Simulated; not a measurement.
Reactions of `NN([SiH3])[SiH3]`.

Gas-phase electronic energies from the program, PBE0-D4/def2-TZVP geometries. CBS: MP2 limit from def2 TZ/QZ plus the TZ coupled-cluster correction, frozen cores. This one scheme is used for every species. Double bonds are as drawn, so ΔE can hold a change between cis and trans. Functionals use def2-TZVPP. For Se outer-core shells are correlated without core-valence functions, which leaves a few kJ/mol of doubt a bond. Scalar relativity is left out up to krypton. Each species was taken in one conformer, which may not be the lowest.

```tsv
reaction	HF/CBS(def2) (kJ/mol)	PBE0-D4 (kJ/mol)	CCSD(T)/CBS(def2) (kJ/mol)
`NN([SiH3])[SiH3]` + `BO` → `BO[SiH3]` + `NN[SiH3]`	-46	-23	-25
`NN([SiH3])[SiH3]` + `OBCl` → `[SiH3]OBCl` + `NN[SiH3]`	-46	-27	-29
`NN([SiH3])[SiH3]` + `N=C(O)CO` → `OC/C(O)=N\[SiH3]` + `NN[SiH3]`	4	0	7
`NN([SiH3])[SiH3]` + `B/C=C/O` → `B/C=C/O[SiH3]` + `NN[SiH3]`	-32	-14	-17
`NN([SiH3])[SiH3]` + `[NH2][AlH2]` → `[AlH2][NH][SiH3]` + `NN[SiH3]`	-5	0	3
`NN([SiH3])[SiH3]` + `[NH2][AlH][SeH]` → `[SiH3][NH][AlH][SeH]` + `NN[SiH3]`	-4	-3	0
```

Largest T1 diagnostic: 0.014, for `BO`.

Wall-clock times of runs on species here: PBE0-D4/def2-TZVP vibrational analysis (9 runs), 13 s to 3.2 min each. They ran on 2 to 4 threads of various Arm Neoverse and Intel Xeon processors (where recorded). Some shared hosts; development build.
